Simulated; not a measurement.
Reactions of C₄H₇AlO, SMILES `C#C[CH2][AlH][CH2]O`.

Gas-phase electronic energies from the program, PBE0-D4/def2-TZVP geometries. CCSD(T)/CBS adds triple-zeta CCSD(T) − MP2 to the extrapolated MP2 energy (def2 sets, frozen cores). This one scheme is used for every species, atoms too. DFT in def2-TZVPP. Open shells (•) are unrestricted, without spin–orbit coupling. Spin–orbit coupling would lower the free atoms: a little for Al, C, O. Each species was taken in one conformer, which may not be the lowest.

```csv
reaction,CCSD(T)/CBS(def2) (eV)
`C#C[CH2][AlH][CH2]O` → `C#CO[CH2][AlH][CH3]`,0.22
`C#C[CH2][AlH][CH2]O` + HCl → `O[CH2][AlH][Cl]` + `C#CC`,-1.82
`C#C[CH2][AlH][CH2]O` + `C[SiH3]` → `C[SiH2][AlH][CH2]O` + `C#CC`,?
`C#C[CH2][AlH][CH2]O` + `C[SiH2]C(=O)O` → `C[SiH2][AlH][CH2]O` + `C#CCC(=O)O`,?
`C#C[CH2][AlH][CH2]O` → `[AlH2][CH]1C=COC1`,-0.93
`C#C[CH2][AlH][CH2]O` → `C=C(C)[CH]1[O][AlH]1`,-1.22
`C#C[CH2][AlH][CH2]O` → Al• + 4 C• + 7 H• + O•,51.92
```

Question: Fill in the missing values. (Estimate.)

Answer: the program gave: `C#C[CH2][AlH][CH2]O` + `C[SiH3]` → `C[SiH2][AlH][CH2]O` + `C#CC`: -0.07 eV; `C#C[CH2][AlH][CH2]O` + `C[SiH2]C(=O)O` → `C[SiH2][AlH][CH2]O` + `C#CCC(=O)O`: +0.13 eV.

Largest T1 diagnostic: 0.018, for Al•.

Wall-clock times of runs on species here (2 to 14 atoms): PBE0-D4/def2-TZVPP single point (11 runs), 0.2 to 5.5 s each; CCSD(T)/def2-TZVPP single point (11 runs), 0.25 s to 17 min each. They ran on 2 to 4 threads of various AMD EPYC, Arm Neoverse and Intel Xeon processors (where recorded). Some hosts were shared with other jobs. The program was a development build.
